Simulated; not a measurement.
The numbers below are computed, except where a source is named.
Dispersion coefficients C6 (hartree bohr^6) between ground-configuration atoms and ions, from the Casimir-Polder integral (3/pi) of alpha_A(iw) alpha_B(iw). Code: a radial shooting solver on a logarithmic mesh with Libxc functionals. Model: non-relativistic Kohn-Sham, LB94 model potential, spin-unpolarised, spherical densities, point nucleus. Response by self-consistent Sternheimer equations with the Hartree and adiabatic LDA kernel. For heavy and open-shell atoms this level of theory can miss by tens of per cent.

\begin{tabular}{lrrrrrrrrr}
C6 & Pb+ & O2+ & Ga2+ & Si+ & Cr3+ & Ir & Ar+ & Sr & Bk2+ \\ \hline
Pb+ & 234.1 &  &  &  &  &  &  &  &  \\
O2+ & 21.11 & 2.206 &  &  &  &  &  &  &  \\
Ga2+ & 71.92 & 6.722 & 22.33 &  &  &  &  &  &  \\
Si+ & 145.5 & 12.46 & 44.13 & 92.21 &  &  &  &  &  \\
Cr3+ & 30.66 & 3.393 & 9.949 & 17.55 & 5.385 &  &  &  &  \\
Ir & 352.9 & 29.85 & 106.8 & 222.7 & 42.37 & 549.5 &  &  &  \\
Ar+ & 83.44 & 8.310 & 26.17 & 50.48 & 12.41 & 120.0 & 32.14 &  &  \\
Sr & 616.2 & 45.80 & 181.4 & 398.0 & 62.13 & 1025 & 189.8 & 2173 &  \\
Bk2+ & 125.0 & 13.10 & 39.86 & 73.66 & 20.19 & 176.4 & 49.28 & 269.7 & 77.85 \\
\end{tabular}

Static polarisabilities (bohr^3): Pb+ ([Hg] 6p1) 27.57, O2+ ([He] 2s2 2p2) 1.652, Ga2+ ([Ar] 3d10 4s1) 7.765, Si+ ([Ne] 3s2 3p1) 18.07, Cr3+ ([Ar] 3d3) 2.106, Ir ([Xe] 4f14 5d7 6s2) 53.10, Ar+ ([Ne] 3s2 3p5) 7.088, Sr ([Kr] 5s2) 151.9, Bk2+ ([Rn] 5f9) 9.674. The combination rule 2 Ca Cb / ((alpha_b/alpha_a) Ca + (alpha_a/alpha_b) Cb) gives 25.82 for Ar+-Ga2+, against 26.17 from the integral.

Timing: 9 timed runs behind this took 0.29 to 2.2 s of wall time each (median 0.79 s), on one thread (processor not recorded).
